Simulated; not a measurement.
Reactions of `[BH2][GeH]([CH3])[CH3]`.

Isolated molecules relaxed with PBE0-D4/def2-TZVP; ΔE leaves out vibrations. CCSD(T)/CBS is the MP2 limit (def2-TZVPP, def2-QZVPP) plus CCSD(T) − MP2 in def2-TZVPP, frozen cores. This one scheme is used for every species. Functionals use def2-TZVPP. B3LYP here is the variant with VWN-RPA as its local correlation; programs differ in this. Open shells (•) are unrestricted, without spin–orbit coupling. For Ge outer-core shells are correlated without core-valence functions, which leaves a few kJ/mol of doubt a bond. Scalar relativity is left out up to krypton. One conformer a species, not always the lowest. Close contacts that the SMILES don't draw, and that count in the energies: H···Al 1.92 Å in `B[S][Al]([F])[F]`.

| reaction | B3LYP-D4 (eV) |
| --- | --- |
| `[BH2][GeH]([CH3])[CH3]` → `[BH2]`• + `[CH3][GeH][CH3]`• | 3.53 |
| `[BH2][GeH]([CH3])[CH3]` + `[F][Al]([F])[SH]` → `B[S][Al]([F])[F]` + `[CH3][GeH2][CH3]` | -1.11 |
| `[BH2][GeH]([CH3])[CH3]` → `[BH2][GeH2][CH3]` + `[CH2]` (triplet) | 4.71 |
| `[BH2][GeH]([CH3])[CH3]` + HCl → `[CH3][GeH]([CH3])[Cl]` + BH₃ | -1.09 |
| `[BH2][GeH]([CH3])[CH3]` + H₂ → `[BH2][GeH2][CH3]` + CH₄ | -0.46 |
| `[BH2][GeH]([CH3])[CH3]` → `C[BH][GeH2][CH3]` | -0.29 |
| `[BH2][GeH]([CH3])[CH3]` + `C[SiH](N)Cl` → `BN[SiH](C)Cl` + `[CH3][GeH2][CH3]` | -1.62 |
| `[BH2][GeH]([CH3])[CH3]` + SiH₄ → `[CH3][GeH]([CH3])[SiH3]` + BH₃ | -0.29 |
| `[BH2][GeH]([CH3])[CH3]` → `B[CH2][GeH2][CH3]` | -0.43 |
| `[BH2][GeH]([CH3])[CH3]` + `N[SiH](F)F` → `BN[SiH](F)F` + `[CH3][GeH2][CH3]` | -1.61 |

(1) Give the CCSD(T)/CBS values in the same order. (Best estimate.)

Largest T1 diagnostic: 0.015, for `B[S][Al]([F])[F]`.

Answers

(1) The program gave: 3.75, -1.17, 4.81, -1.03, -0.40, -0.23, -1.56, -0.25, -0.43, -1.55 eV.

Wall times of runs on species here (2 to 14 atoms): PBE0-D4/def2-TZVPP single point (21 runs), 0.05 to 5.5 s each on 2 to 4 threads, plus one NVIDIA H100 GPU for one of the runs; PBE0-D4/def2-TZVP vibrational analysis (16 runs), 0.15 s to 4.2 min each on 2 to 4 threads, plus one NVIDIA H100 GPU for one of the runs. They ran on various AMD EPYC, Arm Neoverse and Intel Xeon processors (where recorded). Some hosts and some GPUs were shared with other jobs. The program was a development build.
